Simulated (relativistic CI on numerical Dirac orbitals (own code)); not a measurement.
**Line list: Electric-dipole lines, Cm47+**

Method of calculation: Dirac-Coulomb-Breit CI, separate exchange-only KLI orbitals for each configuration, a model potential for QED, unscaled Slater integrals (own radial code, finite nucleus).

Configuration list (outside the closed core [Ar] 3d10): 4s²4p⁶4d¹⁰4f³, 4s²4p⁶4d⁹4f⁴, 4s²4p⁶4d¹⁰4f²5s, 4s²4p⁵4d¹⁰4f⁴, 4s²4p⁶4d¹⁰4f²5p, 4s²4p⁶4d¹⁰4f5s², 4s²4p⁴4d¹⁰4f⁵, 4s4p⁶4d¹⁰4f⁴, 4s²4p⁶4d¹⁰4f5s5p, 4s²4p⁶4d¹⁰4f²5d, 4s²4p⁶4d⁹4f³5s, 4s²4p⁶4d¹⁰4f5p², 4s²4p⁶4d¹⁰4f5s5d, 4s²4p⁶4d⁹4f²5s², 4s²4p⁶4d¹⁰4f²5f, 4s²4p⁶4d⁹4f³5p, 4p⁶4d¹⁰4f⁵, 4s²4p⁶4d¹⁰4f5p5d, 4s²4p⁶4d¹⁰4f²5g, 4s²4p⁶4d¹⁰4f²6s, 4s²4p⁶4d¹⁰4f5d², 4s²4p⁵4d¹⁰4f³5s, 4s²4p⁵4d¹⁰4f²5s², 4s²4p⁶4d¹⁰4f²6p, 4s²4p⁶4d¹⁰4f²6d, 4s²4p⁶4d¹⁰4f²6g, 4s²4p⁶4d¹⁰4f²7s, 4s4p⁶4d¹⁰4f²5s², 4p⁶4d¹⁰4f⁴5s. Levels of other configurations are missing.

```csv
λ vac (nm),Lower,Upper,A (s⁻¹),log gf,S velocity/length
3.3135,4s²4p⁶4d¹⁰4f³ ⁴I°9/2 [1],4s²4p⁶4d⁹4f⁴ ²I11/2 [270],1.08e+11,-0.67,0.68
3.3223,4s²4p⁶4d¹⁰4f³ ⁴I°9/2 [1],4s²4p⁶4d⁹4f⁴ ²I11/2 [262],2.11e+11,-0.38,0.67
3.3258,4s²4p⁶4d¹⁰4f³ ⁴I°9/2 [1],4s²4p⁶4d⁹4f⁴ ⁴K11/2 [260],1.78e+12,0.55,0.67
3.3441,4s²4p⁶4d¹⁰4f³ ⁴I°11/2 [4],4s²4p⁶4d⁹4f⁴ ²I11/2 [388],2.00e+11,-0.40,0.67
3.3465,4s²4p⁶4d¹⁰4f³ ⁴I°9/2 [1],4s²4p⁶4d⁹4f⁴ ⁴H11/2 [246],9.20e+10,-0.73,0.67
3.3509,4s²4p⁶4d¹⁰4f³ ⁴G°5/2 [3],4s²4p⁶4d⁹4f⁴ ⁴H7/2 [352],6.30e+11,-0.07,0.67
3.3511,4s²4p⁶4d¹⁰4f³ ⁴G°5/2 [3],4s²4p⁶4d⁹4f⁴ ⁴F5/2 [350],2.47e+11,-0.60,0.66
3.3545,4s²4p⁶4d¹⁰4f³ ⁴I°11/2 [4],4s²4p⁶4d⁹4f⁴ ⁴H13/2 [381],2.05e+11,-0.32,0.67
3.3653,4s²4p⁶4d¹⁰4f³ ⁴I°11/2 [4],4s²4p⁶4d⁹4f⁴ ⁴K13/2 [367],2.08e+11,-0.31,0.67
3.3710,4s²4p⁶4d¹⁰4f³ ⁴G°5/2 [3],4s²4p⁶4d⁹4f⁴ ⁴G5/2 [328],2.70e+11,-0.56,0.65
3.3784,4s²4p⁶4d¹⁰4f³ ²G°9/2 [5],4s²4p⁶4d⁹4f⁴ ²G9/2 [395],2.38e+11,-0.39,0.66
3.3836,4s²4p⁶4d¹⁰4f³ ²G°9/2 [5],4s²4p⁶4d⁹4f⁴ ²I11/2 [388],4.69e+11,-0.01,0.66
3.3934,4s²4p⁶4d¹⁰4f³ ⁴G°5/2 [3],4s²4p⁶4d⁹4f⁴ ⁴H7/2 [308],1.84e+11,-0.59,0.66
3.3975,4s²4p⁶4d¹⁰4f³ ²K°13/2 [6],4s²4p⁶4d⁹4f⁴ ²L15/2 [400],5.42e+11,0.18,0.67
3.4099,4s²4p⁶4d¹⁰4f³ ²G°7/2 [9],4s²4p⁶4d⁹4f⁴ ²G9/2 [395],3.11e+11,-0.27,0.67
3.4174,4s²4p⁶4d¹⁰4f³ ²K°13/2 [6],4s²4p⁶4d⁹4f⁴ ⁴H13/2 [381],2.12e+11,-0.28,0.67
3.4230,4s²4p⁶4d¹⁰4f³ ⁴I°9/2 [1],4s²4p⁶4d⁹4f⁴ ²G9/2 [177],1.09e+11,-0.72,0.66
3.4253,4s²4p⁶4d¹⁰4f³ ⁴I°9/2 [1],4s²4p⁶4d⁹4f⁴ ⁴I9/2 [174],6.45e+11,0.05,0.66
3.4286,4s²4p⁶4d¹⁰4f³ ²K°13/2 [6],4s²4p⁶4d⁹4f⁴ ⁴K13/2 [367],2.84e+11,-0.15,0.66
3.4340,4s²4p⁶4d¹⁰4f³ ²K°15/2 [10],4s²4p⁶4d⁹4f⁴ ²L15/2 [400],3.46e+11,-0.01,0.66
3.4390,4s²4p⁶4d¹⁰4f³ ²K°13/2 [6],4s²4p⁶4d⁹4f⁴ ⁴H11/2 [357],1.58e+11,-0.47,0.66
3.4398,4s²4p⁶4d¹⁰4f³ ⁴I°11/2 [4],4s²4p⁶4d⁹4f⁴ ⁴G9/2 [292],1.69e+11,-0.52,0.65
3.4460,4s²4p⁶4d¹⁰4f³ ²K°13/2 [6],4s²4p⁶4d⁹4f⁴ ²K15/2 [351],1.87e+11,-0.27,0.67
3.4463,4s²4p⁶4d¹⁰4f³ ²D°3/2 [2],4s²4p⁶4d⁹4f⁴ ⁴G5/2 [223],2.20e+11,-0.63,0.67
3.4523,4s²4p⁶4d¹⁰4f³ ⁴I°9/2 [1],4s²4p⁶4d⁹4f⁴ ²G7/2 [151],2.60e+11,-0.43,0.64
3.4534,4s²4p⁶4d¹⁰4f³ ⁴I°11/2 [4],4s²4p⁶4d⁹4f⁴ ²I13/2 [282],4.18e+11,0.02,0.66
3.4541,4s²4p⁶4d¹⁰4f³ ⁴I°9/2 [1],4s²4p⁶4d⁹4f⁴ ⁴G7/2 [148],2.18e+11,-0.51,0.65
3.4606,4s²4p⁶4d¹⁰4f³ ⁴I°11/2 [4],4s²4p⁶4d⁹4f⁴ ⁴G9/2 [277],1.78e+11,-0.50,0.65
3.4667,4s²4p⁶4d¹⁰4f³ ²G°9/2 [5],4s²4p⁶4d⁹4f⁴ ⁴H7/2 [308],2.67e+11,-0.41,0.66
3.4835,4s²4p⁶4d¹⁰4f³ ²K°15/2 [10],4s²4p⁶4d⁹4f⁴ ²K15/2 [351],1.41e+11,-0.39,0.67
```

Terms are leading LS components. Brackets give the number of a level in order of energy, since labels repeat. The list gives strong lines, with weight on those to low levels, among the lowest 400 of 9933 levels, so that lines to higher ones, which can be the strongest, are missing. Levels whose partners in the same complex of configurations lie outside the list can be far off, and so can their lines. Rates are taken at the computed energies, electric ones in the length gauge. A velocity-to-length ratio far from 1 marks an uncertain rate.

At this charge energies of transitions that change n are usually good to better than 1 %, and those within a shell (Δn = 0) to a few per cent.

LS names give the leading component of a level, which can be under half, so a name can repeat, a term be missing and a line seem to break the LS rules.

Run time: the run behind this took 13 s (wall time) on one thread (processor not recorded).
